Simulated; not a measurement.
Consider the redistribution: `[SiH3][O][GeH]` + `C[CH2][Zn][F]` → `[F][Ge][O][SiH3]` + `C[CH2][ZnH]`.

Program: an electronic-structure code. Geometries: PBE0-D4/def2-TZVP. ΔE: electronic, gas phase. CCSD(T)/CBS adds triple-zeta CCSD(T) − MP2 to the extrapolated MP2 energy (def2 sets, frozen cores). DFT in def2-TZVPP. For Ge outer-core shells are correlated without core-valence functions, which leaves a few kJ/mol of doubt a bond. Scalar relativity is left out up to krypton. One conformer a species, not always the lowest.

`[SiH3][O][GeH]`:

```xyz
7

Si   -0.282    0.017   -1.002
O     0.131    0.330    0.557
Ge    0.599   -0.691    1.950
H    -0.244   -1.447   -1.276
H     0.672    0.705   -1.909
H    -1.655    0.523   -1.256
H     0.780    0.563    2.935
```

`C[CH2][Zn][F]`:

Cartesian coordinates in Å:
```
C 0.896 -0.607 0.399
C 0.044 0.142 -0.622
Zn -1.602 0.877 0.061
F -3.103 1.548 0.680
H 0.367 -1.460 0.828
H 1.811 -0.994 -0.061
H 1.200 0.035 1.229
H 0.608 0.973 -1.058
H -0.221 -0.514 -1.457
```

`[F][Ge][O][SiH3]`:

Cartesian coordinates in Å:
```
F -0.867 -1.188 1.932
Ge -0.816 -2.131 0.443
O -0.144 -0.878 -0.607
Si 0.344 0.695 -0.462
H 0.821 1.141 -1.794
H -0.789 1.553 -0.032
H 1.452 0.808 0.520
```

`C[CH2][ZnH]`:

Cartesian coordinates in Å:
```
C -0.998 0.494 0.243
C -0.014 -0.456 -0.441
Zn 1.846 -0.302 0.138
H -1.027 0.342 1.326
H -2.020 0.357 -0.125
H -0.738 1.543 0.076
H -0.040 -0.303 -1.527
H -0.328 -1.495 -0.287
H 3.319 -0.180 0.597
```

| level | ΔE (kJ/mol) |
| --- | --- |
| r2SCANh | -63.3 |
| CCSD(T)/def2-SVP | -59.9 |
| CCSD/def2-TZVPP | -57.2 |
| HF/CBS(def2) | -50.4 |

Problem. What does CCSD(T)/CBS give? (Estimate.)

Solution. The program gave: -54.5 kJ/mol. The listed levels differ from it by -8.8, -5.4, -2.7, 4.1 kJ/mol.

Largest T1 diagnostic among the species: 0.015.

Leaving LDA and LC-ωPBE aside and taking each functional with its dispersion term where it has one, the values, not all of them listed here, spread over 7.4 kJ/mol, from ωB97M-V to PBE-QIDH. LDA lies −6.1 kJ/mol from PBE without D4. In def2-TZVPP, CCSD(T) changes the Hartree–Fock value by −4.4 kJ/mol (the triples alone add −2.3 kJ/mol) and MP2 by −7.1 kJ/mol. At CCSD(T), def2-SVP lies −5.3 kJ/mol from the extrapolated value and def2-TZVPP −5.0 kJ/mol.

Wall times of runs on species here (7 to 9 atoms): LC-wPBE/def2-TZVPP single point (3 runs), 1.8 to 2.3 s each on 4 threads; PBE0-D4/def2-TZVPP single point (4 runs), 2 to 2.8 s each on 2 to 4 threads; B97M-V/def2-TZVPP single point (4 runs), 6 to 8.5 s each on 2 to 4 threads; wB97M-V/def2-TZVPP single point (4 runs), 8 to 10 s each on 2 to 4 threads; CCSD(T)/def2-TZVPP single point (2 runs), 33 to 63 s each on 2 to 4 threads; PBE0-D4/def2-TZVP vibrational analysis (4 runs), 63 to 99 s each on 2 to 4 threads. They ran on Arm Neoverse V1 or Arm Neoverse V2 (where recorded). Some hosts were shared, so the times are rough. The program was a development build.
